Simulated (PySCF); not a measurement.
Someone meant to run B3LYP/def2-TZVP, TDA (PySCF) on HAl, charge +1, doublet, geometry from GFN2-xTB (such geometries of metal compounds can be far from the true shape) (a state made from the parent by changing its charge; the spin is typed, not shown lowest).

Here is a job for PySCF.
```python
from pyscf import gto, scf, dft, tdscf

mol = gto.Mole()
mol.atom = '''
    Al   -0.00000000   -0.00000000   -0.11188066
    H     0.00000000    0.00000000    1.45444854
'''
mol.basis = 'def2-tzvp'
mol.charge = 1
mol.spin = 1
mol.verbose = 4
mol.build()

mf = dft.UKS(mol)
mf.xc = 'b3lyp'
mf.kernel()
td = mf.TDDFT_TDA()
td.nstates = 5
td.kernel()
td.analyze()
```

What the program printed (banner, timings and long lists left out):

```
level_shift factor = 0
DIIS = <class 'pyscf.scf.diis.CDIIS'>
diis_start_cycle = 1
diis_space = 8
diis_damp = 0
SCF conv_tol = 1e-09
SCF conv_tol_grad = None
SCF max_cycles = 50
direct_scf = True
direct_scf_tol = 1e-13
number electrons alpha = 7  beta = 6
XC library pyscf.dft.libxc version 7.1.2
    S. Lehtola, C. Steigemann, M. J. T. Oliveira, and M. A. L. Marques,  SoftwareX 7, 1–5 (2018)
XC functionals = b3lyp
    P. J. Stephens, F. J. Devlin, C. F. Chabalowski, and M. J. Frisch,  J. Phys. Chem. 98, 11623 (1994)
radial grids:
    Treutler-Ahlrichs [JCP 102, 346 (1995); DOI:10.1063/1.469408] (M4) radial grids

becke partition: Becke, JCP 88, 2547 (1988); DOI:10.1063/1.454033
pruning grids: <function nwchem_prune>
grids dens level: 3
symmetrized grids: False
atomic radii adjust function: <function treutler_atomic_radii_adjust>
small_rho_cutoff = 0
Set gradient conv threshold to 3.16228e-05
tot grids = 28992
init E= -242.888432692301

cycle= 1 E= -242.680080922894  delta_E= 0.208  |g|= 0.149  |ddm|= 0.824
cycle= 2 E= -242.698158463971  delta_E= -0.0181  |g|=  0.1  |ddm|= 0.64
cycle= 3 E= -242.702463948497  delta_E= -0.00431  |g|= 0.0091  |ddm|= 0.122
cycle= 4 E= -242.702555831119  delta_E= -9.19e-05  |g|= 0.0024  |ddm|= 0.0196
cycle= 5 E= -242.702563498077  delta_E= -7.67e-06  |g|= 0.000703  |ddm|= 0.0056
cycle= 6 E= -242.702564236034  delta_E= -7.38e-07  |g|= 0.000298  |ddm|= 0.00215
cycle= 7 E= -242.70256436414  delta_E= -1.28e-07  |g|= 5.05e-05  |ddm|= 0.000694
cycle= 8 E= -242.702564373994  delta_E= -9.85e-09  |g|= 1.2e-05  |ddm|= 0.000267
cycle= 9 E= -242.702564374409  delta_E= -4.15e-10  |g|= 8.48e-07  |ddm|= 5.1e-05
Extra cycle  E= -242.702564374411  delta_E= -1.48e-12  |g|= 2.1e-07  |ddm|= 2.29e-06
converged SCF energy = -242.702564374411  <S^2> = 0.75697493  2S+1 = 2.0069628
Traceback (most recent call last):
  File "input.py", line 17, in <module>
  File "site-packages/pyscf/scf/hf.py", line 1813, in __getattr__
AttributeError: 'UKS' object has no attribute 'TDDFT_TDA'
```

Q: What went wrong, and how is it mended?

A: The class name is misspelt. The run stops with an error: `AttributeError: 'UKS' object has no attribute 'TDDFT_TDA'`. Mend: TDA.
```diff
 mf.kernel()
-td = mf.TDDFT_TDA()
+td = mf.TDA()
 td.nstates = 5
```
The mended run converges to -242.70256 Eh.
